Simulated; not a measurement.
W(CtBu)(OH)3 (C5H12O3W). Total charge 0; singlet. Geometry PBE-D4/def2-SVP; atoms count from 1.

```
atom   x (Å)   y (Å)   z (Å)
  C1  -0.273  -0.325   0.253
  C2   0.563   0.637  -0.520
  C3   1.236  -0.100  -1.700
  C4  -0.351   1.762  -1.057
  C5   1.641   1.237   0.412
  O6  -2.717  -1.756  -0.120
  O7  -1.760  -0.304   2.690
  O8  -0.256  -2.954   1.607
  W9  -1.310  -1.415   1.168
 H10   1.898  -0.912  -1.338
 H11   1.852   0.606  -2.296
 H12   0.476  -0.549  -2.370
 H13   0.243   2.499  -1.640
 H14  -0.848   2.297  -0.223
 H15  -1.139   1.349  -1.717
 H16   2.308   0.445   0.809
 H17   1.174   1.754   1.274
 H18   2.266   1.970  -0.139
 H19  -3.379  -2.405   0.199
 H20  -2.299  -0.773   3.361
 H21   0.675  -3.062   1.345
```

In the def2 sets W takes a core potential; there is no spin–orbit coupling. The restricted singlet is unstable towards broken spin symmetry in Hartree–Fock (as tested in another run); at PBE0-D4/def2-TZVP this wasn't settled.

(1) Estimate the Mulliken populations from the PBE0/def2-TZVP orbitals of the program.

(2) And the Mayer bond orders between heavy atoms (over 0.3)?

## Answers

(1) 
| atom | charge (e) | d electrons |
| --- | --- | --- |
| C1 | -0.23 | – |
| C2 | 0.18 | – |
| C3 | -0.38 | – |
| C4 | -0.39 | – |
| C5 | -0.38 | – |
| O6 | -0.63 | – |
| O7 | -0.63 | – |
| O8 | -0.66 | – |
| W9 | 1.01 | 3.96 |
| H10 | 0.11 | – |
| H11 | 0.12 | – |
| H12 | 0.13 | – |
| H13 | 0.12 | – |
| H14 | 0.13 | – |
| H15 | 0.13 | – |
| H16 | 0.11 | – |
| H17 | 0.14 | – |
| H18 | 0.12 | – |
| H19 | 0.31 | – |
| H20 | 0.31 | – |
| H21 | 0.36 | – |
Mulliken values depend strongly on the basis.

(2) C1–W9 2.66 (1.76 Å); O6–W9 1.07 (1.94 Å); O7–W9 1.07 (1.94 Å); O8–W9 1.08 (1.92 Å); C1–C2 0.97 (1.49 Å); C2–C3 0.95 (1.55 Å); C2–C4 0.96 (1.55 Å); C2–C5 0.95 (1.55 Å).
